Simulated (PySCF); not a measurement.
```xyz
11

C     -1.9684    -0.0196    -0.3135
C     -0.7707     0.1945     0.2341
N      0.4346     0.2832    -0.4222
C      1.6429    -0.0926     0.2692
H     -2.0913    -0.2032    -1.3755
H     -2.8590     0.0117     0.2972
H     -0.6886     0.3678     1.3049
H      0.4005    -0.0032    -1.3886
H      1.6800     0.4175     1.2344
H      2.5120     0.2303    -0.3063
H      1.7304    -1.1726     0.4544
```

Charge 0, multiplicity 1.

### Question
Give the Mulliken and meta-Löwdin atomic charges from PBE-D3(BJ)/def2-TZVP // PBE0-D4/def2-TZVP (PySCF).

### Answer

```
atom  Mulliken (e)  meta-Löwdin (e)
----  ------------  ---------------
C1           -0.36            -0.38
C2            0.00            -0.03
N3           -0.22            -0.27
C4           -0.28            -0.25
H5            0.09             0.11
H6            0.11             0.13
H7            0.09             0.11
H8            0.19             0.23
H9            0.13             0.12
H10           0.13             0.12
H11           0.11             0.10
```
